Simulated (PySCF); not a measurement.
**Ions at one geometry of [Bi(mal)]2+**

PySCF 2.14.0, RKS PBE0, Bi def2-SVP with ECP60, O def2-SVP, C def2-SVP, H def2-SVP; non-relativistic Hamiltonian with scalar-relativistic core potentials where named; density fitting; no spin-orbit coupling; singlets restricted, open shells unrestricted. The geometry is relaxed for charge +2, singlet, vacuum:

```xyz
9

Bi    0.0000    0.0000   -0.4595
O     1.4005    0.0000    1.1082
O    -1.4005    0.0000    1.1082
C     1.2358    0.0000    2.3938
C    -1.2358    0.0000    2.3938
C     0.0000    0.0000    3.0490
H     2.1806    0.0000    2.9626
H    -2.1806    0.0000    2.9626
H     0.0000    0.0000    4.1440
```

Energies count from the relaxed state; an electron taken off or put on is at rest in vacuum. Charges and spins are Mulliken's.

```tsv
state	energy (eV)	spin squared	charge on Bi1 (e)	spin on Bi1 (e)	dipole about the centre of mass (D)
charge +2, singlet, vacuum	0.00	0.00	1.73	0.00	5.55
charge +3, doublet, vacuum	20.10	0.75	2.08	0.05	12.07
```

Q: What does the state charge +1, doublet, vacuum give?

A: energy (eV) -12.82, spin squared 0.75, charge on Bi1 (e) 1.13, spin on Bi1 (e) 0.92, dipole about the centre of mass (D) 3.17.

With an electron taken off (doublet) the charges change, summed by element, by Bi +0.35 e, O +0.10 e, C +0.33 e, H +0.21 e. The vertical ionisation energy is 20.10 eV, against −ε(HOMO) = 18.16 eV of the relaxed state. The level lies 1.9 eV too high, as is usual for semilocal functionals and global hybrids, which keep a self-interaction error.

With an electron put on (doublet) the charges change, summed by element, by Bi -0.59 e, O -0.09 e, C -0.12 e, H -0.20 e. The vertical electron affinity is 12.82 eV, against −ε(LUMO) = 14.80 eV of the relaxed state.

Open shells may have lower solutions than those found.

Run times: 4 timed runs behind this (inputs of 9 atoms) took 4.2 to 27 s of wall time each, on 2 threads of Intel Xeon Platinum 8488C (Sapphire Rapids). The hosts were shared, so the times are rough.
